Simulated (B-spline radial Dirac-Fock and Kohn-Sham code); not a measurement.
## Photoemission from Md at 7700 eV, detector at θ = 30°, φ = 0°

System: atomic mendelevium in the configuration 1s2 2s2 2p6 3s2 3p6 3d10 4s2 4p6 4d10 4f14 5s2 5p6 5d10 5f13 6s2 6p6 7s2. Calculated with a B-spline atomic structure program, using Dirac-Hartree-Slater photoionisation with a Latter tail; cross sections with all multipoles, angular parameters from the dipole term and its interference with E2. Thresholds are orbital energies of the model. For linearly polarised light dσ/dΩ = σ/(4π) [1 + β P₂(cos θ) + (δ + γ cos²θ) sin θ cos φ], with θ from the polarisation vector and φ the angle between the beam and the projection of the electron momentum on the plane normal to the polarisation. The dipole factor is 1 + βP₂ and the non-dipole term is the rest of the bracket. Open shells are filled statistically over j.

```tsv
subshell	threshold (eV)	σ (kb)	β	γ	δ	dipole factor	non-dipole term	dσ/dΩ (kb/sr)
3s	7412.0	7.72	1.52	2.23	0.010	1.949	+0.842	1.72
3p1/2	7010.2	11.6	1.01	0.85	0.182	1.628	+0.410	1.88
3p3/2	5539.5	31.1	1.32	0.08	0.022	1.823	+0.042	4.61
3d3/2	4897.6	38.3	1.11	-0.12	0.081	1.695	-0.005	5.15
3d5/2	4616.0	49.2	1.21	0.08	0.073	1.755	+0.065	7.13
4s	1997.1	2.92	1.66	0.48	-0.009	2.035	+0.177	0.514
4p1/2	1806.6	3.91	1.67	0.05	-0.018	2.044	+0.008	0.638
4p3/2	1403.4	8.62	1.67	-0.05	0.015	2.046	-0.012	1.39
4d3/2	1099.7	7.72	1.42	0.44	0.086	1.888	+0.210	1.29
4d5/2	1028.1	9.96	1.34	0.59	0.079	1.840	+0.262	1.67
4f5/2	626.5	2.57	0.99	1.23	0.263	1.618	+0.592	0.453
4f7/2	606.3	3.09	0.94	1.26	0.269	1.590	+0.608	0.540
5s	463.8	0.874	1.68	0.29	-0.010	2.049	+0.104	0.150
5p1/2	383.6	1.09	1.72	0.01	-0.017	2.073	-0.003	0.179
5p3/2	277.5	2.24	1.72	-0.02	0.017	2.075	+0.002	0.370
5d3/2	159.1	1.66	1.46	0.54	0.082	1.913	+0.244	0.284
5d5/2	143.3	2.10	1.35	0.68	0.076	1.846	+0.293	0.358
5f5/2	12.28	0.307	0.98	1.25	0.255	1.615	+0.595	0.0541
5f7/2	9.91	0.356	0.93	1.28	0.262	1.584	+0.611	0.0622
6s	66.32	0.179	1.68	0.25	-0.010	2.052	+0.089	0.0305
6p1/2	41.96	0.186	1.72	0.01	-0.017	2.078	-0.003	0.0307
6p3/2	25.45	0.318	1.73	-0.01	0.017	2.080	+0.005	0.0527
7s	5.70	0.0131	1.68	0.25	-0.010	2.052	+0.087	0.00223
```
